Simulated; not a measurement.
All-electron atom: No3+ in [Rn] 5f10 6d1 7p2 (not the ground configuration).

All-electron calculation, Dirac Kohn-Sham, BLYP, spin-unpolarised, spherical densities, finite nucleus; open shells fill j = l - 1/2 first; Fermi nuclear charge, rms radius 5.9 fm (estimated from 0.836 A^(1/3) + 0.57 fm). Program: a radial shooting solver on a logarithmic mesh with Libxc functionals.

Energy parts (hartree):
total: -36757.1579
kinetic: 48014.0399
electron-nucleus: -97498.5544
Hartree: 13309.5740
exchange-correlation: -582.2175

Orbitals (lengths in bohr, moments of r in powers of bohr; <r^-3> diverges for s and p1/2):
orbital  occ.  eigenvalue (hartree)  <r^-3>   <1/r>  small-component weight
1s1/2       2             -5495.294       -   149.4                1.63e-01
2s1/2       2             -1070.698       -   38.79                3.92e-02
2p1/2       2             -1038.170       -   38.92                3.96e-02
2p3/2       4             -799.7748   51770   25.71                3.18e-02
3s1/2       2             -280.3065       -   13.91                1.37e-02
3p1/2       2             -264.9734       -   13.85                1.37e-02
3p3/2       4             -208.5854   13450   10.34                1.14e-02
3d3/2       4             -184.4719    2419   10.24                1.13e-02
3d5/2       6             -173.8130    1739   9.622                1.07e-02
4s1/2       2             -76.93667       -   5.965                5.16e-03
4p1/2       2             -69.71800       -   5.864                5.07e-03
4p3/2       4             -54.27016    3757   4.663                4.18e-03
4d3/2       4             -42.89739   648.6   4.492                3.96e-03
4d5/2       6             -40.18808   451.7   4.272                3.76e-03
4f5/2       6             -25.20488   118.4   4.039                3.42e-03
4f7/2       8             -24.44300   109.1   3.957                3.34e-03
5s1/2       2             -19.37545       -   2.723                1.83e-03
5p1/2       2             -16.34070       -   2.614                1.72e-03
5p3/2       4             -12.24328   991.8   2.153                1.39e-03
5d3/2       4              -7.78892   149.1   1.941                1.17e-03
5d5/2       6              -7.17920   101.9   1.853                1.09e-03
6s1/2       2              -4.10904       -   1.176                4.87e-04
6p1/2       2              -3.12916       -   1.068                4.10e-04
6p3/2       4              -2.37170   175.0  0.8782                3.00e-04
5f5/2       6              -2.17560   16.67   1.415                6.76e-04
5f7/2       4              -2.07271   15.04   1.380                6.49e-04
6d3/2       1              -1.24108   16.89  0.6611                1.72e-04
6d5/2       0              -1.17336   11.26  0.6295                1.57e-04
7p1/2       2              -0.89721       -  0.4288                8.11e-05
7p3/2       0              -0.76590   32.14  0.3724                6.51e-05

The highest occupied level is 7p1/2 at -24.414 eV. The configuration is held as typed, so some empty levels lie below it. Summed over all electrons, <r^2> = 62.99 bohr^2, which gives a Langevin (diamagnetic) susceptibility term of -49.9 x 10^-6 cm^3/mol.

The run behind this took 0.28 s of wall time on one thread (processor not recorded).
